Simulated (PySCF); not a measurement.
PySCF input (TPSSh/def2-TZVPD):

```python
from pyscf import gto, scf, dft

mol = gto.M(
    atom='''
    N    -0.00000000   -0.00000000   -1.26217169
    C    -0.00000000   -0.00000000   -0.04055002
    O     0.00000000    0.00000000    1.13481274
    ''',
    basis='def2-tzvpd',
    charge=0,
    spin=1,
    symmetry='C2v',
    verbose=4,
)

mf = dft.UKS(mol, xc='tpssh').density_fit(auxbasis='def2-universal-jkfit')
mf.grids.level = 3
mf.conv_tol = 1e-9
mf.max_cycle = 100
mf.max_memory = 1500
mf.kernel()
if not mf.converged:
    mf = mf.newton()
    mf.kernel(mf.make_rdm1())
mf.analyze()
```

End of the output:

```
Extra cycle  E= -168.077029897715  delta_E= 7.34e-11  |g|= 1.73e-05  |ddm|= 1.6e-05
converged SCF energy = -168.077029897715  <S^2> = 0.7617506  2S+1 = 2.0117163
**** SCF Summaries ****
Total Energy =                        -168.077029897714880
Nuclear Repulsion Energy =              52.167175065575947
One-electron Energy =                 -331.142532326533342
Two-electron Energy =                  110.898327363242515
Two-electron Coulomb Energy =          131.726034156728815
DFT Exchange-Correlation Energy =      -20.827706793486307
HOMO-LUMO gap [eV] =                     1.834091647089643
Wave-function symmetry = B2
alpha occupancy for each irrep:     A1   A2   B1   B2
                                     7    0    2    2
beta  occupancy for each irrep:     A1   A2   B1   B2
                                     7    0    2    1
**** MO energy ****
alpha MO #1 (A1 #1), energy= -19.1712224773124 occ= 1
alpha MO #2 (A1 #2), energy= -14.3290740175523 occ= 1
alpha MO #3 (A1 #3), energy= -10.2640342334748 occ= 1
alpha MO #4 (A1 #4), energy= -1.13969824691326 occ= 1
alpha MO #5 (A1 #5), energy= -0.94486652755123 occ= 1
alpha MO #6 (A1 #6), energy= -0.549697688105113 occ= 1
alpha MO #7 (B2 #1), energy= -0.504617454648699 occ= 1
alpha MO #8 (B1 #1), energy= -0.480405008063799 occ= 1
alpha MO #9 (A1 #7), energy= -0.423115123395618 occ= 1
alpha MO #10 (B2 #2), energy= -0.359718968121312 occ= 1
alpha MO #11 (B1 #2), energy= -0.318824838556784 occ= 1
alpha MO #12 (A1 #8), energy= -0.0106801087301278 occ= 0
alpha MO #13 (B2 #3), energy= -0.00145977125252117 occ= 0
alpha MO #14 (B1 #3), energy= 0.0209675486178604 occ= 0
alpha MO #15 (B2 #4), energy= 0.0608194348562946 occ= 0
alpha MO #16 (B1 #4), energy= 0.0639500369884157 occ= 0
alpha MO #17 (A1 #9), energy= 0.0641094800025535 occ= 0
alpha MO #18 (A1 #10), energy= 0.111200457691371 occ= 0
alpha MO #19 (A1 #11), energy= 0.126872368541602 occ= 0
alpha MO #20 (A2 #1), energy= 0.176074198020125 occ= 0
alpha MO #21 (A1 #12), energy= 0.176142342208017 occ= 0
alpha MO #22 (B2 #5), energy= 0.17847617869043 occ= 0
alpha MO #23 (B1 #5), energy= 0.185761985684403 occ= 0
alpha MO #24 (A1 #13), energy= 0.227057635844741 occ= 0
alpha MO #25 (A1 #14), energy= 0.283037512989296 occ= 0
alpha MO #26 (B2 #6), energy= 0.30631344678827 occ= 0
alpha MO #27 (B1 #6), energy= 0.311233571412111 occ= 0
alpha MO #28 (A1 #15), energy= 0.32938701133676 occ= 0
alpha MO #29 (A2 #2), energy= 0.365333577693715 occ= 0
alpha MO #30 (A1 #16), energy= 0.365639303374088 occ= 0
alpha MO #31 (B2 #7), energy= 0.412722810889744 occ= 0
alpha MO #32 (B1 #7), energy= 0.420394770203676 occ= 0
alpha MO #33 (A1 #17), energy= 0.444413159790223 occ= 0
alpha MO #34 (A1 #18), energy= 0.484824813483669 occ= 0
alpha MO #35 (B2 #8), energy= 0.499439760629125 occ= 0
alpha MO #36 (A2 #3), energy= 0.501951129571947 occ= 0
alpha MO #37 (A1 #19), energy= 0.502140127761878 occ= 0
alpha MO #38 (B1 #8), energy= 0.505498202695431 occ= 0
alpha MO #39 (A1 #20), energy= 0.628938607595892 occ= 0
alpha MO #40 (A1 #21), energy= 0.654728336951234 occ= 0
alpha MO #41 (B2 #9), energy= 0.662274360385235 occ= 0
alpha MO #42 (B1 #9), energy= 0.678975800808545 occ= 0
alpha MO #43 (A1 #22), energy= 0.784804500502487 occ= 0
alpha MO #44 (A2 #4), energy= 0.794282875547149 occ= 0
alpha MO #45 (A1 #23), energy= 0.794421531415413 occ= 0
alpha MO #46 (A1 #24), energy= 0.807239471139111 occ= 0
alpha MO #47 (B2 #10), energy= 0.845763564882351 occ= 0
alpha MO #48 (B1 #10), energy= 0.856077780759046 occ= 0
alpha MO #49 (A1 #25), energy= 0.935337867608414 occ= 0
alpha MO #50 (B2 #11), energy= 1.05213703715842 occ= 0
alpha MO #51 (B1 #11), energy= 1.07200890858699 occ= 0
alpha MO #52 (A1 #26), energy= 1.09492127170013 occ= 0
alpha MO #53 (A2 #5), energy= 1.28282504936718 occ= 0
alpha MO #54 (A1 #27), energy= 1.28323504769005 occ= 0
alpha MO #55 (B2 #12), energy= 1.55860345268751 occ= 0
alpha MO #56 (B1 #12), energy= 1.56695586517749 occ= 0
alpha MO #57 (A1 #28), energy= 1.57504683624619 occ= 0
alpha MO #58 (B2 #13), energy= 1.58867116416124 occ= 0
alpha MO #59 (B1 #13), energy= 1.60986414272805 occ= 0
alpha MO #60 (A1 #29), energy= 1.69734883950729 occ= 0
alpha MO #61 (A2 #6), energy= 1.69737696225148 occ= 0
alpha MO #62 (A1 #30), energy= 1.74166222367899 occ= 0
alpha MO #63 (A1 #31), energy= 1.84193927824474 occ= 0
alpha MO #64 (A1 #32), energy= 2.1263014672038 occ= 0
alpha MO #65 (B2 #14), energy= 2.13363138036921 occ= 0
alpha MO #66 (B1 #14), energy= 2.1555169245815 occ= 0
alpha MO #67 (A1 #33), energy= 2.36874465756605 occ= 0
alpha MO #68 (A1 #34), energy= 2.46024177523162 occ= 0
alpha MO #69 (B2 #15), energy= 2.46216332502042 occ= 0
alpha MO #70 (B1 #15), energy= 2.49079104893168 occ= 0
alpha MO #71 (B2 #16), energy= 2.57838509919077 occ= 0
alpha MO #72 (B1 #16), energy= 2.5783895993508 occ= 0
alpha MO #73 (A2 #7), energy= 2.80698164445508 occ= 0
alpha MO #74 (A1 #35), energy= 2.80706959004952 occ= 0
alpha MO #75 (B2 #17), energy= 2.84898022453559 occ= 0
alpha MO #76 (B1 #17), energy= 2.86683242748455 occ= 0
alpha MO #77 (A2 #8), energy= 2.98209301869012 occ= 0
alpha MO #78 (A1 #36), energy= 2.98211607164413 occ= 0
alpha MO #79 (B2 #18), energy= 3.06777936671363 occ= 0
alpha MO #80 (B1 #18), energy= 3.09123025548422 occ= 0
alpha MO #81 (A1 #37), energy= 3.19310609650297 occ= 0
alpha MO #82 (A1 #38), energy= 3.38639446029763 occ= 0
alpha MO #83 (A1 #39), energy= 3.49884645819899 occ= 0
alpha MO #84 (B2 #19), energy= 3.59536076061426 occ= 0
alpha MO #85 (B1 #19), energy= 3.61399606464925 occ= 0
alpha MO #86 (B1 #20), energy= 3.90125083416782 occ= 0
alpha MO #87 (B2 #20), energy= 3.90126167554737 occ= 0
alpha MO #88 (A1 #40), energy= 4.32879945614762 occ= 0
alpha MO #89 (A2 #9), energy= 4.33002505734749 occ= 0
alpha MO #90 (A1 #41), energy= 4.4582779869822 occ= 0
alpha MO #91 (A1 #42), energy= 4.62609922560709 occ= 0
alpha MO #92 (A2 #10), energy= 4.62763092556188 occ= 0
alpha MO #93 (A1 #43), energy= 4.66901235408359 occ= 0
alpha MO #94 (B2 #21), energy= 4.96577560736939 occ= 0
alpha MO #95 (B1 #21), energy= 4.99790667560941 occ= 0
alpha MO #96 (B2 #22), energy= 5.09061080112438 occ= 0
alpha MO #97 (B1 #22), energy= 5.0906260272148 occ= 0
alpha MO #98 (B2 #23), energy= 5.34646995422168 occ= 0
alpha MO #99 (B1 #23), energy= 5.37385843872162 occ= 0
alpha MO #100 (A1 #44), energy= 5.5113072924881 occ= 0
alpha MO #101 (A2 #11), energy= 5.60032250399857 occ= 0
alpha MO #102 (A1 #45), energy= 5.60119049368015 occ= 0
[...]
```

It need not be the lowest isomer of its formula.
